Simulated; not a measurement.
The numbers below are computed, except where a source is named.
At2+, 83 electrons, occupied as [Hg] 6p3. Code: a radial shooting solver on a logarithmic mesh with Libxc functionals. Model: scalar-relativistic Kohn-Sham, r2SCAN, spin-polarised, spherical densities, finite nucleus; open shells are filled with parallel spins first (spin-orbit coupling, left out, can overturn this in heavy ions); meta-GGA in the generalised Kohn-Sham scheme; Fermi nuclear charge, rms radius 5.5391 fm.

Unscreened Slater integrals over Kohn-Sham orbitals (cm^-1). They are taken over the spin-up orbitals.

integral,value
"F0(6p,6p)",84616
"F2(6p,6p)",46571
"F0(6p,6s)",92180
"G1(6p,6s)",58333
"F0(6p,5d)",103250
"F2(6p,5d)",33623
"G1(6p,5d)",11971
"G3(6p,5d)",10615
"F0(6p,5p)",105970
"F2(6p,5p)",26822
"G0(6p,5p)",4629.2
"G2(6p,5p)",6303.8
"F0(6s,6s)",103440
"F0(6s,5d)",122270
"G2(6s,5d)",23586
"F0(6s,5p)",126740
"G1(6s,5p)",10069
"F0(5d,5d)",176290
"F2(5d,5d)",92715
"F4(5d,5d)",62351
"F0(5d,5p)",194210
"F2(5d,5p)",99645
"G1(5d,5p)",122670
"G3(5d,5p)",76739
"F0(5p,5p)",220110
"F2(5p,5p)",118950

Derived for the open shells (J is the average intra-shell exchange parameter used in DFT+U). 6p: J = F2/5 = 9314 cm^-1.

The calculation behind this took 0.24 s on one thread (processor not recorded).
